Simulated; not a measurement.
Consider the substitution at a C–O bond: `ClBC[O][GeH3]` + NH₃ → `NCBCl` + `[OH][GeH3]`.

Isolated molecules relaxed with PBE0-D4/def2-TZVP; ΔE leaves out vibrations. CCSD(T)/CBS adds triple-zeta CCSD(T) − MP2 to the extrapolated MP2 energy (def2 sets, frozen cores). This one scheme is used for every species. Functionals use def2-TZVPP. B3LYP here is the variant with VWN-RPA as its local correlation; programs differ in this. For Ge outer-core shells are correlated without core-valence functions, which leaves a few kJ/mol of doubt a bond. Scalar relativity is left out up to krypton. One conformer a species, not always the lowest.

| level | ΔE (kJ/mol) | difference from CCSD(T)/CBS |
| --- | --- | --- |
| r2SCAN-D4 | -18.5 | -0.2 |
| PBE0-D4 | -21.3 | -3.0 |
| B3LYP-D4 | -16.2 | 2.1 |
| ωB97X-V | -18.0 | 0.3 |
| ωB97M-V | -18.8 | -0.5 |
| PBE | -22.3 | -4.0 |
| r2SCAN | -19.5 | -1.2 |
| HF/def2-TZVPP | -19.0 | -0.7 |
| SCS-MP2/def2-TZVPP | -18.1 | 0.2 |
| MP2/CBS(def2) | -21.3 | -3.0 |
| CCSD(T)/CBS | -18.3 | 0 |

Largest T1 diagnostic among the species: 0.012.

The D4 term adds +4.0 kJ/mol with B3LYP and +2.5 kJ/mol with PBE0; it sums over pairs of atoms, weighted by their polarisabilities, and B3LYP, whose exchange is more repulsive, gets the larger term.

CCSD(T)/CBS has its own doubt, a few kJ/mol and more with outer-core shells, so smaller differences from it don't rank the levels.

Wall times of runs on species here (4 to 11 atoms): B97M-V/def2-TZVPP single point (3 runs), 1.1 to 9 s each; r2SCAN-D4/def2-TZVPP single point (4 runs), 0.75 to 4.7 s each; wB97M-V/def2-TZVPP single point (4 runs), 1.3 to 11 s each; CCSD(T)/def2-TZVPP single point (4 runs), 1.6 s to 3 min each. They ran on 2 to 4 threads of various AMD EPYC, Arm Neoverse and Intel Xeon processors. The hosts were shared with other jobs. The program was a development build.
